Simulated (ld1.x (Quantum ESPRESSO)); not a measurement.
# nitrogen PAW: all-electron and pseudo phase curves

ld1.x (Quantum ESPRESSO) 7.5 input, shortened:

```
&input
   title='N', zed=7., rel=1, dft='PBE', iswitch=3,
   config='[He] 2s2 2p2'
 /
 &inputp
   pseudotype=3, lpaw=.true., tm=.true., lloc=-2, rcloc=1.75,
   nlcc=.true.,
   which_augfun='PSQ', rmatch_augfun_nc=.true.
 /
4
2S  1  0   2.00   0.00  0.65  0.75  0.0
2S  1  0   0.00  -0.40  0.65  0.75  0.0
2P  2  1   2.00   0.00  1.65  2.15  0.0
2P  2  1   0.00   3.35  1.65  2.15  0.0
 &test
   configts(1)='2s2 2p2'
 /
```

The phase is arctan(r·u′/u) with u = r·R(r), unwrapped; energies in Ry, scanned from -4 to 5 Ry. A pole is an energy at which the radial function vanishes at the test radius. The pseudo phase is shifted by a multiple of π to meet the all-electron one at the reference energy, and phase errors are pseudo minus all-electron; the curves can meet again beyond the range given. Levels narrower than the energy grid can be missing from the lists of poles.

```json
{"channel": "s", "radius (bohr)": "2.36", "reference energy (Ry)": "-2.39", "poles, all-electron": "-2.12, 4.61", "poles, pseudo": "-2.12, 4.75", "unbroken range about the reference energy with phases within 0.05 rad": "the whole range", "phase error 1 Ry above the reference energy (rad)": "+0.000"}
{"channel": "p", "radius (bohr)": "2.36", "reference energy (Ry)": "-1.52", "poles, all-electron": "-1.22, 4.44", "poles, pseudo": "-1.21, 4.50", "unbroken range about the reference energy with phases within 0.05 rad": "below 0.3", "phase error 1 Ry above the reference energy (rad)": "+0.020"}
```

The ghost test of this file was not conclusive. Its overlap operator is not positive definite in a basis up to 400 Ry (lowest eigenvalue s -5.23), so the file is unfit for use: the generalised eigenproblem breaks down once the basis is large enough, and its test numbers describe a broken file.

Phases in the p channel:

| E (Ry) | all-electron | pseudo |
| --- | --- | --- |
| -4.00 | 1.323 | 1.330 |
| -3.52 | 1.297 | 1.305 |
| -3.04 | 1.258 | 1.268 |
| -2.56 | 1.188 | 1.201 |
| -2.08 | 0.993 | 1.013 |
| -1.60 | -0.768 | -0.764 |
| -1.12 | -1.631 | -1.622 |
| -0.64 | -1.792 | -1.774 |
| -0.16 | -1.911 | -1.881 |
| 0.32 | -2.070 | -2.019 |
| 0.80 | -2.385 | -2.280 |
| 1.28 | -3.138 | -2.943 |
| 1.76 | -3.973 | -3.890 |
| 2.24 | -4.332 | -4.314 |
| 2.72 | -4.494 | -4.490 |
| 3.20 | -4.584 | -4.584 |
| 3.68 | -4.645 | -4.644 |
| 4.16 | -4.690 | -4.687 |
| 4.64 | -4.728 | -4.722 |

Timing: the run behind this took 0.88 s of wall time on one thread (processor not recorded).
